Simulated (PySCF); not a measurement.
Field gradients from PBE0/pcSseg-1 densities (PySCF, non-relativistic) at GFN2-xTB geometries, isolated species, one conformer each; χzz is the principal value of largest magnitude, with Q(14N) = 0.02044 b. GFN2-xTB bond lengths can be off by several hundredths of an ångström, more for odd bonds, and the gradients follow them. These gradients aren't converged with respect to the basis.

Problem. These 14N couplings (χzz in MHz, η) are listed in rising order: (-5.510, 0.01); (-5.263, 0.28); (-4.636, 0.24); (-3.743, 0.33); (-3.355, 0.39); (-3.102, 0.28). Assign them to: the cyano nitrogen of `C=CC(Cl)(Cl)[SiH2][SiH2]C#N`; N4 (pyrrole-type nitrogen) in `[CH3:1][c:2]1[n:3][nH:4][c:5]([CH3:6])[c:7]1[CH3:8]`; N3 (imine nitrogen) in `[H]/[N:3]=[C:2](\[CH3:1])[CH2:4][CH2:5][CH2:6][C:7]#[N:8]`; N3 (pyrrole-type nitrogen) in `[CH3:1][CH2:2][n:3]1[cH:4][c:5]([CH3:6])[cH:7][n:8]1`; N4 (C=N nitrogen) in `[CH2:1]=[CH:2]/[CH:3]=[N:4]/[N:5]=[CH:6]\[CH2:7][CH3:8]`; N2 (pyrrole-type nitrogen) in `[CH3:1][n:2]1[cH:3][cH:4][c:5]([CH2:6][NH2:7])[cH:8]1`.

Solution. -5.510 MHz, η 0.01: the cyano nitrogen of `C=CC(Cl)(Cl)[SiH2][SiH2]C#N`; -5.263 MHz, η 0.28: N4 (C=N nitrogen) in `[CH2:1]=[CH:2]/[CH:3]=[N:4]/[N:5]=[CH:6]\[CH2:7][CH3:8]`; -4.636 MHz, η 0.24: N3 (imine nitrogen) in `[H]/[N:3]=[C:2](\[CH3:1])[CH2:4][CH2:5][CH2:6][C:7]#[N:8]`; -3.743 MHz, η 0.33: N4 (pyrrole-type nitrogen) in `[CH3:1][c:2]1[n:3][nH:4][c:5]([CH3:6])[c:7]1[CH3:8]`; -3.355 MHz, η 0.39: N3 (pyrrole-type nitrogen) in `[CH3:1][CH2:2][n:3]1[cH:4][c:5]([CH3:6])[cH:7][n:8]1`; -3.102 MHz, η 0.28: N2 (pyrrole-type nitrogen) in `[CH3:1][n:2]1[cH:3][cH:4][c:5]([CH2:6][NH2:7])[cH:8]1`.

All sites together:

```
nucleus                                                                                 site  Vzz (au)     η  χzz (MHz)
    14N                                    the cyano nitrogen of C=CC(Cl)(Cl)[SiH2][SiH2]C#N    -1.147  0.01     -5.510
    14N    N4 (pyrrole-type nitrogen) in [CH3:1][c:2]1[n:3][nH:4][c:5]([CH3:6])[c:7]1[CH3:8]    -0.779  0.33     -3.743
    14N     N3 (imine nitrogen) in [H]/[N:3]=[C:2](\[CH3:1])[CH2:4][CH2:5][CH2:6][C:7]#[N:8]    -0.965  0.24     -4.636
    14N   N3 (pyrrole-type nitrogen) in [CH3:1][CH2:2][n:3]1[cH:4][c:5]([CH3:6])[cH:7][n:8]1    -0.699  0.39     -3.355
    14N         N4 (C=N nitrogen) in [CH2:1]=[CH:2]/[CH:3]=[N:4]/[N:5]=[CH:6]\[CH2:7][CH3:8]    -1.096  0.28     -5.263
    14N  N2 (pyrrole-type nitrogen) in [CH3:1][n:2]1[cH:3][cH:4][c:5]([CH2:6][NH2:7])[cH:8]1    -0.646  0.28     -3.102
```

Cost: 6 timed runs behind this (PBE0/pcSseg-1 NMR shielding; inputs of 16 to 18 atoms) needed 23 to 95 s of wall time each (median 51 s), on one thread of various AMD EPYC, Arm Neoverse and Intel Xeon processors (where recorded). Some hosts were shared with other jobs, which can slow a run.
